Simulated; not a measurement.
Reactions of CH6GeO3, SMILES `C[O][GeH]([OH])[OH]`.

Gas-phase electronic energies from the program, PBE0-D4/def2-TZVP geometries. CCSD(T)/CBS is the MP2 limit (def2-TZVPP, def2-QZVPP) plus CCSD(T) − MP2 in def2-TZVPP, frozen cores. This one scheme is used for every species, atoms too. DFT in def2-TZVPP. B3LYP here is the variant with VWN-RPA as its local correlation; programs differ in this. Open shells (•) are unrestricted, without spin–orbit coupling. Spin–orbit coupling would lower the free atoms: a little for C, O; clearly for Ge. def2 core potentials past Kr. Bonds to Ge, In are less sure, by a few kJ/mol each and by 10 to 20 or more in all where they break to atoms, as the def2 sets lack core-valence functions. Scalar relativity is left out up to krypton. Each species was taken in one conformer, which may not be the lowest.

| reaction | ωB97M-V (eV) | B3LYP-D4 (eV) | r2SCAN-D4 (eV) | PBE0-D4 (eV) | CCSD(T)/CBS(def2) (eV) |
| --- | --- | --- | --- | --- | --- |
| `C[O][GeH]([OH])[OH]` + H–F → `C[O][GeH]([OH])[F]` + H₂O | -0.36 | -0.37 | -0.37 | -0.33 | -0.32 |
| `C[O][GeH]([OH])[OH]` → `C[O][GeH]` + hydrogen peroxide | 5.33 | 5.13 | 5.48 | 5.36 | 5.53 |
| `C[O][GeH]([OH])[OH]` + CH₃OH → `C[O][GeH]([OH])[O]C` + H₂O | 0.00 | -0.02 | 0.00 | 0.00 | -0.04 |
| `C[O][GeH]([OH])[OH]` → C• + Ge• + 6 H• + 3 O• | 41.47 | 41.21 | 41.55 | 41.07 | 41.78 |
| `C[O][GeH]([OH])[OH]` + HCl → `[OH][GeH]([OH])[Cl]` + CH₃OH | -0.40 | -0.40 | -0.41 | -0.45 | -0.35 |
| `C[O][GeH]([OH])[OH]` + `[OH][In]([OH])[O][SiH3]` → `C[O][In]([OH])[O][SiH3]` + `[OH][GeH]([OH])[OH]` | 0.06 | 0.04 | 0.05 | 0.05 | 0.06 |
| `C[O][GeH]([OH])[OH]` → `C[O][Ge][OH]` + H₂O | 0.75 | 0.61 | 0.88 | 0.83 | 0.78 |
| `C[O][GeH]([OH])[OH]` → `OC(O)[O][GeH3]` | 1.53 | 1.58 | 1.55 | 1.47 | 1.67 |
| `C[O][GeH]([OH])[OH]` → `[OH][GeH2][OH]` + `C=O` | 1.66 | 1.57 | 1.72 | 1.73 | 1.68 |
| `C[O][GeH]([OH])[OH]` → `[CH2]` (triplet) + `[OH][GeH]([OH])[OH]` | 3.96 | 3.91 | 3.71 | 3.90 | 3.92 |

Largest T1 diagnostic: 0.016, for `[OH][In]([OH])[O][SiH3]`.

Wall times of runs on species here (2 to 14 atoms): PBE0-D4/def2-TZVPP single point (18 runs), 0.15 to 12 s each on 2 to 4 threads, plus one NVIDIA H100 GPU for one of the runs; B97M-V/def2-TZVPP single point (14 runs), 0.45 to 25 s each on 2 to 4 threads; CCSD(T)/def2-QZVPP single point (9 runs), 0.75 to 87 s each on 2 threads, plus one NVIDIA H100 GPU for 2 of the runs; PBE0-D4/def2-TZVP vibrational analysis (13 runs), 0.8 s to 3.4 min each on 2 to 4 threads. They ran on AMD EPYC 7R13 or Arm Neoverse V1 (where recorded). Some hosts and some GPUs were shared with other jobs. The program was a development build.
